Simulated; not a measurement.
Initial-state core-level shifts of the polonium ion Po+ when its valence configuration changes from [Hg] 6p3. All-electron calculation, scalar-relativistic Kohn-Sham, SCAN, spin-polarised, spherical densities, finite nucleus; open shells are filled with parallel spins first (spin-orbit coupling, left out, can overturn this in heavy ions); meta-GGA in the generalised Kohn-Sham scheme; Fermi nuclear charge, rms radius 5.5628 fm. Program: a radial shooting solver on a logarithmic mesh with Libxc functionals. Shifts are changes of the shell-averaged eigenvalues in eV (positive: less bound); the change of the density at the nucleus, which sets a Mossbauer isomer shift, is in e/bohr^3, on a base of 3.486e+06.

[Xe] 4f14 5d10 6s1.5 6p3.5: 1s -0.917; 2p -0.897; 3p -0.909; 4s -0.915; density at nucleus -200.3
[Xe] 4f14 5d9 6s2 6p4: 1s -6.998; 2p -7.250; 3p -7.097; 4s -6.926; density at nucleus +119.1
[Xe] 4f14 5d10 6s1 6p4: 1s -1.844; 2p -1.801; 3p -1.827; 4s -1.841; density at nucleus -404.7
[Xe] 4f13 5d10 6s1.5 6p4.5: 1s -23.597; 2p -25.069; 3p -27.481; 4s -23.727; density at nucleus +150.2
[Xe] 4f13.5 5d10 6s1.5 6p4: 1s -12.170; 2p -12.885; 3p -14.093; 4s -12.264; density at nucleus -30.1
[Xe] 4f13 5d10 6s2 6p4: 1s -22.721; 2p -24.210; 3p -26.610; 4s -22.851; density at nucleus +368.6
[Xe] 4f14 5d10 6p5: 1s -3.807; 2p -3.732; 3p -3.773; 4s -3.793; density at nucleus -799.6
[Xe] 4f13.5 5d9.5 6s2 6p4: 1s -14.816; 2p -15.680; 3p -16.795; 4s -14.867; density at nucleus +242.5
[Xe] 4f14 5d9.5 6s2 6p3.5: 1s -3.494; 2p -3.617; 3p -3.544; 4s -3.463; density at nucleus +52.8

Run times: 10 timed runs behind this needed 0.35 to 0.46 s of wall time each (median 0.4 s), on one thread (processor not recorded).
